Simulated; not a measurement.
Reaction (isomerisation): `CC[SiH2]SC` → `CCC[SiH2]S`

Gas-phase electronic energies from the program, PBE0-D4/def2-TZVP geometries. CBS: MP2 limit from def2 TZ/QZ plus the TZ coupled-cluster correction, frozen cores. Functionals use def2-TZVPP. B3LYP here is the variant with VWN-RPA as its local correlation; programs differ in this. Each species was taken in one conformer, which may not be the lowest.

`CC[SiH2]SC`:

Cartesian coordinates in Å:
```
C -0.405 -0.708 -1.894
C 0.741 -0.097 -1.096
Si 0.227 1.333 0.001
S -1.284 0.799 1.406
C -0.364 -0.422 2.387
H -0.066 -1.544 -2.509
H -0.861 0.029 -2.560
H -1.194 -1.075 -1.233
H 1.526 0.276 -1.764
H 1.223 -0.856 -0.469
H -0.382 2.425 -0.804
H 1.423 1.849 0.728
H 0.553 0.010 2.789
H -1.008 -0.711 3.217
H -0.130 -1.309 1.800
```

`CCC[SiH2]S`:

Z-matrix (Å, degrees):
```
C
C 1 1.520
H 1 1.093 2 111.0
H 1 1.093 2 110.9 3 119.5
H 1 1.093 2 111.5 3 -120.3
C 2 1.526 1 112.9 3 -60.1
H 2 1.096 1 109.4 3 62.3
H 2 1.096 1 109.2 3 178.1
Si 6 1.871 2 114.3 1 178.3
H 6 1.096 2 110.2 1 -59.5
H 6 1.098 2 110.1 1 57.5
S 9 2.144 6 112.9 2 60.3
H 9 1.485 6 111.2 2 176.6
H 9 1.489 6 109.7 2 -62.1
H 12 1.344 9 94.7 6 -67.9
```

| level | ΔE (kcal/mol) | difference from CCSD(T)/CBS |
| --- | --- | --- |
| PBE-D4 | -2.4 | 1.2 |
| r2SCAN-D4 | -3.1 | 0.5 |
| PBE0-D4 | -3.0 | 0.6 |
| B3LYP-D4 | -2.7 | 0.9 |
| ωB97X-V | -3.4 | 0.2 |
| ωB97M-V | -3.4 | 0.2 |
| B2PLYP | -3.4 | 0.2 |
| PBE0 | -3.3 | 0.3 |
| HF/def2-TZVPP | -4.3 | -0.7 |
| MP2/def2-TZVPP | -3.7 | -0.1 |
| CCSD/def2-TZVPP | -4.5 | -0.9 |
| HF/def2-QZVPP | -4.3 | -0.7 |
| MP2/def2-QZVPP | -3.4 | 0.2 |
| HF/CBS(def2) | -4.3 | -0.7 |
| MP2/CBS(def2) | -3.2 | 0.4 |
| CCSD/CBS(def2) | -3.9 | -0.3 |
| CCSD(T)/CBS | -3.6 | 0 |

Largest T1 diagnostic among the species: 0.010.

CCSD(T)/CBS has its own doubt, a few kJ/mol and more with outer-core shells, so smaller differences from it don't rank the levels.

Wall-clock times of runs on species here (15 atoms): PBE0-D4/def2-TZVPP single point (2 runs), 2 to 2.3 s each; PBE-D4/def2-TZVPP single point (2 runs), 2.6 to 3.6 s each; r2SCAN-D4/def2-TZVPP single point (2 runs), 2.6 to 3.7 s each; wB97M-V/def2-TZVPP single point (2 runs), 3.5 to 4.4 s each; MP2/def2-QZVPP single point (2 runs), 4.8 to 5.5 s each; PBE0-D4/def2-TZVP relaxation (2 runs), 12 to 16 s each. They ran on one NVIDIA H100 GPU, with 2 threads of AMD EPYC 7R13. The hosts and some GPUs were shared, so the times are rough. The program was a development build.
